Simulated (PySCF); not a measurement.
C2H8O3Sn, singlet, geometry from GFN2-xTB (such geometries of metal compounds can be far from the true shape) (all electrons, no relativity); PySCF with CASSCF(4,3)/STO-3G.

A correct input:

Here is a job for PySCF.
```python
from pyscf import gto, scf, mcscf
import numpy

mol = gto.Mole()
mol.atom = '''
    C    -2.55665636    1.02964655    0.71948092
    C    -1.97099334   -0.14421946   -0.02814936
    Sn    0.21462066   -0.11211599   -0.07630026
    O     0.97251150    1.65294060   -0.51197512
    O     1.06517316   -0.59271113    1.63409447
    O     1.04148640   -1.32858976   -1.38808256
    H    -2.24611931    1.97358149    0.27852529
    H    -2.25453853    1.02159860    1.76358806
    H    -3.64427341    0.97168055    0.67712482
    H    -2.28126823   -0.15597148   -1.07072388
    H    -2.23752958   -1.09112076    0.43603208
    H     1.44704562    1.66440114   -1.34285324
    H     1.53551758    0.13387868    2.04215551
    H     1.48266237   -2.07792913   -0.98911969
'''
mol.basis = 'sto-3g'
mol.verbose = 4
mol.build()

mf = scf.RHF(mol)
mf.kernel()
mc = mcscf.CASSCF(mf, 3, 4)
mc.fix_spin_(ss=0.0)
mc.kernel()
occ = numpy.linalg.eigvalsh(mc.fcisolver.make_rdm1(mc.ci, mc.ncas, mc.nelecas))[::-1]
ss = mc.fcisolver.spin_square(mc.ci, mc.ncas, mc.nelecas)[0]
print('natural occupations', occ.round(4), ' <S^2>', round(ss, 4))
```

It converges to -6264.33508 Eh.

Edit:
```diff
 mf.kernel()
-mc = mcscf.CASSCF(mf, 3, 4)
+mc = mcscf.CASSCF(mf, 61, 4)
 mc.fix_spin_(ss=0.0)
```

**Question.** Predict the outcome of the edited job.

**Answer.** The active space reaches past the basis. The run stops with an error: `AssertionError`.

Edit:
```diff
 mf.kernel()
-mc = mcscf.CASSCF(mf, 3, 4)
+mc = mcscf.CASSCF(mf, 3, 5)
 mc.fix_spin_(ss=0.0)
```

**Question.** What happens when this is run?

**Answer.** The active electrons leave an odd number for the core. The run stops with an error: `AssertionError`.

Edit:
```diff
 mc.fix_spin_(ss=0.0)
+mc.max_cycle_macro = 1
 mc.kernel()
```

**Question.** Predict the outcome of the edited job.

**Answer.** max_cycle_macro is too small. The run doesn't converge: `1-step CASSCF not converged,   1 macro ( 21 JK   4 micro) steps`.
